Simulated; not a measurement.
`C[Se]B(C)F` + HCl → `C[Se]B(F)Cl` + CH₄ at 500 K and 1 bar (ligand exchange at a B–C bond).

Program: an electronic-structure code. Geometries: PBE0-D4/def2-TZVP. ΔE: electronic, gas phase. CCSD(T)/CBS is the MP2 limit (def2-TZVPP, def2-QZVPP) plus CCSD(T) − MP2 in def2-TZVPP, frozen cores. This one scheme is used for every species. For Se outer-core shells are correlated without core-valence functions, which leaves a few kJ/mol of doubt a bond. Scalar relativity is left out up to krypton. Each species was taken in one conformer, which may not be the lowest.

| species | CCSD(T)/CBS energy (Eh) | H − E (kJ/mol) | S (J/(mol·K)) |
| --- | --- | --- | --- |
| `C[Se]B(C)F` | -2605.10413 | 261.9 | 434.6 |
| HCl | -460.38127 | 32.5 | 201.9 |
| `C[Se]B(F)Cl` | -3025.05449 | 163.2 | 407.1 |
| CH₄ | -40.46206 | 135.6 | 206.8 |

H − E and S are ideal-gas, rigid-rotor, harmonic terms from PBE0-D4/def2-TZVP, for one conformer and one mirror image of each species. 1 Eh = 2625.50 kJ/mol, R = 8.31446 J/(mol·K).

Question: By hand: ΔE, ΔH, ΔS and ΔG.

Answer: ΔE = (-3025.05449) + (-40.46206) − (-2605.10413) − (-460.38127) = -0.03115 Eh = -81.8 kJ/mol. Δ(H − E) = 163.2 + 135.6 − 261.9 − 32.5 = 4.4, so ΔH = -77.4 kJ/mol. ΔS = 407.1 + 206.8 − 434.6 − 201.9 = -22.6 J/(mol·K). ΔG = -77.4 − 500 × (-22.6)/1000 = -66.1 kJ/mol.

Question: By hand: the equilibrium constant, and the temperature at which ΔG would vanish if ΔH and ΔS stayed fixed.

Answer: log₁₀ K = −ΔG/(RT ln 10) = 6.9. ΔG = 0 at ΔH/ΔS = 3425 K, far beyond where these terms or the molecules hold.

ΔH outweighs TΔS. A doubt of 5 kJ/mol in ΔE shifts log₁₀ K by 0.5 here. Other conformers and mirror images would add mixing entropy, several J/(mol·K) or more a flexible species. Modes under 60 cm⁻¹, often nearly free rotors, make the harmonic entropy too high. These are equilibria of isolated gas molecules and say nothing of rates. Largest T1 diagnostic: 0.011 (customary marks: 0.02 for closed shells, 0.045 for open ones).

Wall times of runs on species here (2 to 11 atoms): PBE0-D4/def2-TZVPP single point (4 runs), 0.2 to 6 s each on 2 to 4 threads; CCSD(T)/def2-QZVPP single point (2 runs), 0.95 to 4.8 s each on 2 threads; PBE0-D4/def2-TZVP relaxation (4 runs), 0.65 to 46 s each on 2 to 4 threads; MP2/def2-QZVPP single point (2 runs), 13 to 51 s each on 4 threads; CCSD(T)/def2-TZVPP single point (4 runs), 0.25 s to 8.1 min each on 2 to 4 threads; PBE0-D4/def2-TZVP vibrational analysis (4 runs), 1.5 s to 5.4 min each on 2 to 4 threads. The processor was Intel Xeon Platinum 8581C (where recorded). Some hosts were shared with other jobs. The program was a development build.
